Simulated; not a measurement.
Valence configurations of Db+ (all share [Rn]). Method: scalar-relativistic Kohn-Sham, LDA (Slater exchange, Perdew-Wang correlation), spin-unpolarised, spherical densities, point nucleus; computed with a radial shooting solver on a logarithmic mesh with Libxc functionals. Energies are relative to 5f14 6d2 7s2; eigenvalues in eV.

valence               E (eV)    e(5f)    e(6d)   e(7p)    e(7s)
5f14 6d2 7s2           0.000  -32.375  -10.902       -  -13.692
5f14 6d2.5 7s1.5       1.431  -31.622  -10.462       -  -13.407
5f14 6d3 7s1           2.937  -30.908  -10.046       -  -13.135
5f14 6d4               6.149  -29.603   -9.291       -        -
5f14 6d2 7s1 7p1       7.069  -34.301  -12.415  -7.665  -14.898
5f14 6d3 7p1           9.711  -32.780  -11.524  -7.401        -
5f13 6d3 7s2          23.713  -37.977  -12.158       -  -14.290
5f13 6d2 7s2 7p1      29.576  -41.655  -14.754  -8.178  -16.143
5f11.5 6d3 7s2 7p1.5  79.336  -52.181  -18.067  -9.008  -17.876
5f11 6d3 7s2 7p2      102.02  -57.041  -20.096  -9.624  -19.033

NIST lists [Rn] 5f14 6d2 7s2 as the ground configuration; this level of theory agrees among the configurations tried. The energies are those of spherical spin-averaged densities, not of single terms.

Timing: 10 timed runs behind this took 0.27 to 0.32 s of wall time each (median 0.29 s), on one thread (processor not recorded).
